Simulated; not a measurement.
Two isomers of CH7AlBFGe: A = `C[B]([GeH3])[AlH][F]`, B = `FC[BH][GeH2][AlH2]`.

Gas-phase electronic energies from the program, PBE0-D4/def2-TZVP geometries. CCSD(T)/CBS adds triple-zeta CCSD(T) − MP2 to the extrapolated MP2 energy (def2 sets, frozen cores). Functionals use def2-TZVPP. For Ge outer-core shells are correlated without core-valence functions, which leaves a few kJ/mol of doubt a bond. Scalar relativity is left out up to krypton. One conformer a species, not always the lowest.

(1) Which isomer does CCSD(T)/CBS put lower? Give the gap. (Estimate.)

(2) Give E(B) − E(A) in kcal/mol with r2SCAN-D4, ωB97M-V, PBE-D4, CCSD(T)/def2-TZVPP, MP2/def2-TZVPP, PBE0-D4, B2PLYP. (Best estimate.)

Largest T1 diagnostic: 0.013.

Answers

(1) Computed: A, by 54.9 kcal/mol.

(2) The program gave: r2SCAN-D4 52.9, ωB97M-V 52.9, PBE-D4 50.7, CCSD(T)/def2-TZVPP 54.2, MP2/def2-TZVPP 56.5, PBE0-D4 51.6, B2PLYP 54.0. None reverses the order clearly.

In def2-TZVPP, CCSD(T) changes the Hartree–Fock value by +1.7 kcal/mol (the triples alone add −0.0 kcal/mol) and MP2 changes it by +4.1 kcal/mol. From PBE to PBE0 (25 % exact exchange), in def2-TZVPP and without D4, E(B) − E(A) moves by +0.9 kcal/mol.

Wall-clock times of runs on species here (12 atoms): PBE-D4/def2-TZVPP single point (2 runs), 3.6 to 3.9 s each; CCSD(T)/def2-TZVPP single point (2 runs), 6.9 to 7 min each. They ran on 4 threads of Arm Neoverse V1. The hosts were shared, so the times are rough. The program was a development build.
